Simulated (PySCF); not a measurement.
Compounds:

A. `Cc1ccc(CN)cc1`
B. `C=CN([SiH3])[C@H](C)C(=C)C`
C. SMILES C=CCC1=CC(=O)CC1

Spectrum 1. ¹H NMR (400 MHz, computed): δ 7.47 (m, 2H), 7.39 (m, 2H), 3.76 (s, 2H), 2.48 (s, 3H), 0.64 (br s, 2H). ¹³C{¹H} NMR (computed): δ 150.6 (C), 141.3 (C), 135.2 (CH), 132.6 (CH), 54.2 (CH2), 23.9 (CH3).

Spectrum 2. ¹H NMR (400 MHz, computed): δ 6.14 (s, 1H), 5.95 (m, 1H), 5.60 (m, 1H), 5.47 (m, 1H), 3.30 (d, 2H), 2.50 (m, 2H), 2.31 (m, 2H). ¹³C{¹H} NMR (computed): δ 210.7 (C), 186.8 (C), 145.2 (CH), 138.1 (CH), 125.1 (CH2), 45.0 (CH2), 37.9 (CH2), 33.1 (CH2).

Spectrum 3. ¹H NMR (400 MHz, computed): δ 6.41 (m, 1H), 5.39 (br s, 1H), 5.17 (br s, 1H), 4.73 (s, 3H), 4.20 (m, 1H), 4.04 (m, 1H), 3.43 (q, 1H), 1.86 (s, 3H), 1.26 (d, 3H). ¹³C{¹H} NMR (computed): δ 156.9 (C), 144.2 (CH), 118.5 (CH2), 90.4 (CH2), 63.4 (CH), 25.3 (CH3), 22.1 (CH3).

- PBE0/pcSseg-1 with gauge-including orbitals
- structure optimised with GFN2-xTB
- program: PySCF 2.14
- one computed conformer, non-relativistic, isolated molecule, averaged over atoms made equivalent by symmetry, fast rotation or ring inversion

Referencing at the same level of theory: ¹H (σ = 31.72 ppm), ¹³C (σ = 186.93 ppm) vs TMS. Where no couplings were computed, multiplicities follow the n + 1 count of equivalent neighbours, and m marks all less simple cases (inequivalent or close neighbours, rings, F or P nearby). Shifts are as computed. Against solution values, carbons near 30 ppm lie about +3 ppm off and those near 130 ppm about +5 ppm. Of 1211 compounds with measured shifts, 218 miss one by over three times the rms of a fit or turn the order of signals round; such compounds aren't used in these exercises. OH and NH positions are gas-phase values without hydrogen bonding to other molecules.

Which spectrum belongs to which compound?

## Answers

1–A, 2–C, 3–B.

- Spectrum 1 (A): 6 ¹³C signals; δC 135.2 is an aromatic CH; δC 132.6 is an aromatic CH.
- Spectrum 2 (C): 8 ¹³C signals; δC 210.7 is a ketone carbonyl carbon; δC 186.8 is a β carbon of a C=C–C=O unit.
- Spectrum 3 (B): 7 ¹³C signals; δC 156.9 is a fully substituted alkene carbon; δC 144.2 is an alkene carbon bearing nitrogen.

Run times: 3 timed runs behind this (PBE0/pcSseg-1 NMR shielding; inputs of 19 to 24 atoms) took 28 to 97 s of wall time each, on one thread of Arm Neoverse V1 or Intel Xeon 6975P-C (where recorded). Some hosts were shared with other jobs.
